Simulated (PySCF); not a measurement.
# Structure from NMR data

Molecular formula: C₅H₇N₃Si. Simulated spectra:

¹H NMR (500 MHz, computed): δ 7.86 (s, 1H), 5.28 (d, 2H), 4.57 (s, 3H), 1.84 (t, 1H).

¹³C{¹H} NMR (computed): δ 147.5 (CH), 141.0 (C), 82.6 (C), 82.0 (CH), 45.4 (CH2).

Method: NMR shieldings at PBE0/pcSseg-1/GIAO, coordinates at the GFN2-xTB level, in PySCF 2.14.0 with density-fitted response routines (non-relativistic, one averaged value for each set of equivalent atoms, one conformer, no solvent model).

References, each an isolated molecule treated in the same way: ¹H, ¹³C vs TMS.

Problem. Choose the structure that fits.
A. C#Cc1nnc(C)n1[SiH3]
B. C#CCn1ncc([SiH3])n1
C. C#Cc1nnc([SiH3])n1C

Solution. B. 

1. The formula gives 5 degrees of unsaturation (1 ring in the answer).
2. 5 carbon signals for 5 carbons: no two carbons are equivalent.
3. Carbon types of the structure: 2 × C, 2 × CH, 1 × CH2, leaving 3 H on heteroatoms.
4. δC 147.5: aromatic CH next to a ring nitrogen; the adjacent pyridine-type nitrogen withdraws density from it.
5. δC 141.0: substituted aromatic carbon next to a ring nitrogen.
6. δC 82.6: alkyne carbon; sp carbons lie upfield of alkene carbons because the cylindrical π system leaves one tensor component strongly shielded.
7. δC 82.0: terminal alkyne carbon; sp carbons lie upfield of alkene carbons because the cylindrical π system leaves one tensor component strongly shielded.
8. δH 7.86: hydrogen on an aromatic CH next to a ring nitrogen; ring-current deshielding.

The others: C#Cc1nnc(C)n1[SiH3] would give 3 signals for carbon-bound and other non-exchanging H, not 4; C#Cc1nnc([SiH3])n1C would give 3 signals for carbon-bound and other non-exchanging H, not 4.

Shifts are as computed. Against solution values, carbons near 30 ppm lie about +3 ppm off and those near 130 ppm about +5 ppm. Of 1211 compounds with measured shifts, 218 miss one by over three times the rms of a fit or turn the order of signals round; such compounds aren't used in these exercises. Multiplicities follow the n + 1 count of equivalent neighbours, as no J values were calculated; m marks all less simple cases, F and P coupling included.

Run times: 3 timed runs behind this (PBE0/pcSseg-1 NMR shielding; inputs of 16 atoms) took 37 s to 2.3 min of wall time each, on one thread of Arm Neoverse V1 (where recorded). Some hosts were shared with other jobs, which can slow a run.
